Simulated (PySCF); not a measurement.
## A survey of ²⁹Si NMR shifts

- geometry from GFN2-xTB
- GIAO PBE0/pcSseg-1 shieldings
- run in PySCF 2.14
- non-relativistic, in vacuum, single conformer, one averaged value for each set of equivalent atoms

Shieldings were converted by a linear fit to measured shifts: ²⁹Si (scatter 8.9 ppm rms, 25.8 ppm with the 6 outliers that the fit left out vs TMS, solution or neat liquid). Occasional misses reach two or three times the rms, and more in compound classes unlike the fitted ones.

Q: Give the ²⁹Si shifts of `C[SiH2]c1nocc1O[SiH3]`, `[SiH3]O[Si@@H]1OC[SiH2]O1`, `C1=C(C2CC2)[C@H]2C[C@H](C2)[SiH2]1`, `CNCCC[SiH2]O`, `CC[Si@](C)(N)OC`, `CO[SiH]1O[SiH2][SiH2]O1`.

A: 
| compound | environment | δ (ppm) |
| --- | --- | --- |
| [CH3:1][SiH2:2][c:3]1[n:4][o:5][cH:6][c:7]1[O:8][SiH3:9] | Si9: silicon bonded to O, 3 H | -36.0 |
| [CH3:1][SiH2:2][c:3]1[n:4][o:5][cH:6][c:7]1[O:8][SiH3:9] | Si2: silicon bonded to 2 C, 2 H | -55.0 |
| [SiH3:1][O:2][Si@@H:3]1[O:4][CH2:5][SiH2:6][O:7]1 | Si6: silicon bonded to C, O, 2 H, in a 5-membered ring | -24.0 |
| [SiH3:1][O:2][Si@@H:3]1[O:4][CH2:5][SiH2:6][O:7]1 | Si1: silicon bonded to O, 3 H | -42.9 |
| [SiH3:1][O:2][Si@@H:3]1[O:4][CH2:5][SiH2:6][O:7]1 | Si3: silicon bonded to 3 O, H, in a 5-membered ring | -47.5 |
| C1=C(C2CC2)[C@H]2C[C@H](C2)[SiH2]1 | silicon bonded to 2 C, 2 H, in a 6-membered ring | -43.7 |
| CNCCC[SiH2]O | silicon bonded to C, O, 2 H | -25.7 |
| CC[Si@](C)(N)OC | silicon bonded to 2 C, N, O | -8.2 |
| [CH3:1][O:2][SiH:3]1[O:4][SiH2:5][SiH2:6][O:7]1 | Si5/6: silicon bonded to O, Si, 2 H, in a 5-membered ring (×2) | -31.1 |
| [CH3:1][O:2][SiH:3]1[O:4][SiH2:5][SiH2:6][O:7]1 | Si3: silicon bonded to 3 O, H, in a 5-membered ring | -47.8 |

Q: Order these by ²⁹Si shift, lowest first.
A. CSCC#C[Si@@H](O)SC
B. C=CC1=CC(C)=CC[SiH2]C1
C. CC(C)(C)O[SiH2]N

A: C (-39.6 ppm, silicon bonded to N, O, 2 H), A (-31.0 ppm, silicon bonded to C, O, S, H), B (-6.7 ppm, silicon bonded to 2 C, 2 H, in a 7-membered ring).

Run times: 9 timed runs behind this (PBE0/pcSseg-1 NMR shielding; inputs of 15 to 24 atoms) took 48 s to 2.8 min of wall time each (median 62 s), on one thread of various Arm Neoverse and Intel Xeon processors. The hosts were shared with other jobs, which can slow a run.
